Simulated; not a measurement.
Task: Cm+, configuration [Xe] 4f14 5d10 5f7 6s1.75 6p6 7s2 7p0.25 (fractional occupations, a model configuration). Method: Dirac Kohn-Sham, B86b exchange with PBE correlation, spin-unpolarised, spherical densities, point nucleus; open shells fill j = l - 1/2 first; computed with a radial shooting solver on a logarithmic mesh with Libxc functionals. Some entries of the table are withheld. Estimate them.

orbital,occ.,eigenvalue (hartree),<r> (bohr),r(max) (bohr)
1s1/2,2,-4728.201,0.01278,0.007484
2s1/2,2,-897.8761,0.05281,0.04538
2p1/2,2,-866.5845,0.04253,0.03200
2p3/2,4,-692.1969,0.05333,0.04148
3s1/2,2,-230.0524,0.1378,(1)
3p1/2,2,-215.9010,0.1292,0.1186
3p3/2,4,-175.2638,0.1486,0.1373
3d3/2,4,(2),0.1278,0.1053
3d5/2,6,(3),0.1334,0.1102
4s1/2,2,-60.40417,0.2984,0.2852
4p1/2,2,-53.96165,0.2961,0.2809
4p3/2,4,-43.14022,0.3337,0.3167
4d3/2,4,-33.05026,(4),0.3038
4d5/2,6,-31.09243,(5),0.3138
4f5/2,6,-17.80907,0.3250,0.2643
4f7/2,8,-17.28053,0.3303,0.2686
5s1/2,2,(6),0.6137,0.5861
5p1/2,2,-11.43176,0.6353,0.6007
5p3/2,4,-8.74082,0.7151,0.6733
5d3/2,4,-4.99382,0.7900,0.7193
5d5/2,6,-4.59263,0.8176,0.7425
6s1/2,1.75,-2.38088,1.343,(7)
6p1/2,2,-1.61619,1.493,1.338
6p3/2,4,-1.17180,1.735,1.536
5f5/2,6,-0.60170,1.198,0.9105
5f7/2,1,-0.54990,1.234,0.9286
7s1/2,2,-0.40461,3.426,3.046
6d3/2,0,-0.36342,2.599,2.068
6d5/2,0,-0.33423,2.741,2.176
7p1/2,0.25,-0.26269,4.156,(8)
7p3/2,0,-0.21561,4.754,(9)

Result: 
(1) 3s1/2 r(max) (bohr): 0.1284
(2) 3d3/2 eigenvalue (hartree): -153.3882
(3) 3d5/2 eigenvalue (hartree): -145.3599
(4) 4d3/2 <r> (bohr): 0.3287
(5) 4d5/2 <r> (bohr): 0.3397
(6) 5s1/2 eigenvalue (hartree): -14.00831
(7) 6s1/2 r(max) (bohr): 1.234
(8) 7p1/2 r(max) (bohr): 3.650
(9) 7p3/2 r(max) (bohr): 4.193

The calculation behind this needed 0.35 s on one thread (processor not recorded).
